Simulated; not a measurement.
The californium ion Cf23+, configuration [Xe] 4f14 5d6 6s1 (not the ground configuration).

Method: Dirac Kohn-Sham, PBE, spin-unpolarised, spherical densities, point nucleus; open shells fill j = l - 1/2 first; computed with a radial shooting solver on a logarithmic mesh with Libxc functionals.

Energy parts (hartree):
| part | energy |
|---|---|
| total | -32916.0341 |
| kinetic | 42106.8371 |
| electron-nucleus | -85054.5718 |
| Hartree | 10548.4683 |
| exchange-correlation | -516.7677 |

Orbitals (lengths in bohr, moments of r in powers of bohr; r(max) is where P^2 peaks):
| orbital | occ. | eigenvalue (hartree) | r(max) | <r^2> | <r> | small-component weight |
|---|---|---|---|---|---|---|
| 1s1/2 | 2 | -4998.715 | 0.007182 | 0.0002170 | 0.01237 | 1.49e-01 |
| 2s1/2 | 2 | -973.4978 | 0.04389 | 0.003165 | 0.05106 | 3.55e-02 |
| 2p1/2 | 2 | -940.7737 | 0.03074 | 0.002151 | 0.04099 | 3.56e-02 |
| 2p3/2 | 4 | -746.9830 | 0.04050 | 0.003309 | 0.05209 | 2.92e-02 |
| 3s1/2 | 2 | -265.9629 | 0.1244 | 0.02053 | 0.1334 | 1.23e-02 |
| 3p1/2 | 2 | -251.2016 | 0.1147 | 0.01833 | 0.1249 | 1.22e-02 |
| 3p3/2 | 4 | -205.7537 | 0.1339 | 0.02437 | 0.1447 | 1.04e-02 |
| 3d3/2 | 4 | -183.2011 | 0.1024 | 0.01813 | 0.1243 | 1.02e-02 |
| 3d5/2 | 6 | -174.3477 | 0.1074 | 0.01971 | 0.1300 | 9.80e-03 |
| 4s1/2 | 2 | -85.01524 | 0.2756 | 0.09350 | 0.2875 | 4.59e-03 |
| 4p1/2 | 2 | -78.25941 | 0.2710 | 0.09251 | 0.2848 | 4.49e-03 |
| 4p3/2 | 4 | -65.93834 | 0.3073 | 0.1181 | 0.3225 | 3.77e-03 |
| 4d3/2 | 4 | -55.44489 | 0.2939 | 0.1151 | 0.3162 | 3.56e-03 |
| 4d5/2 | 6 | -53.22524 | 0.3039 | 0.1228 | 0.3270 | 3.39e-03 |
| 4f5/2 | 6 | -39.43483 | 0.2539 | 0.1110 | 0.3093 | 3.06e-03 |
| 4f7/2 | 8 | -38.81924 | 0.2582 | 0.1145 | 0.3143 | 2.99e-03 |
| 5s1/2 | 2 | -34.00341 | 0.5560 | 0.3643 | 0.5714 | 1.68e-03 |
| 5p1/2 | 2 | -31.17247 | 0.5666 | 0.3836 | 0.5854 | 1.59e-03 |
| 5p3/2 | 4 | -27.68276 | 0.6321 | 0.4716 | 0.6497 | 1.37e-03 |
| 5d3/2 | 4 | -23.41250 | 0.6590 | 0.5274 | 0.6848 | 1.21e-03 |
| 5d5/2 | 2 | -22.81950 | 0.6772 | 0.5546 | 0.7025 | 1.17e-03 |
| 6s1/2 | 1 | -17.84907 | 1.021 | 1.138 | 1.013 | 7.49e-04 |

The highest occupied level is 6s1/2 at -485.70 eV. The density falls to 0.001 e/bohr^3 at r = 1.84 bohr. Summed over all electrons, <r^2> = 11.75 bohr^2, which gives a Langevin (diamagnetic) susceptibility term of -9.31 x 10^-6 cm^3/mol.

Cost: the calculation behind this took 0.19 s of wall time on one thread (processor not recorded).
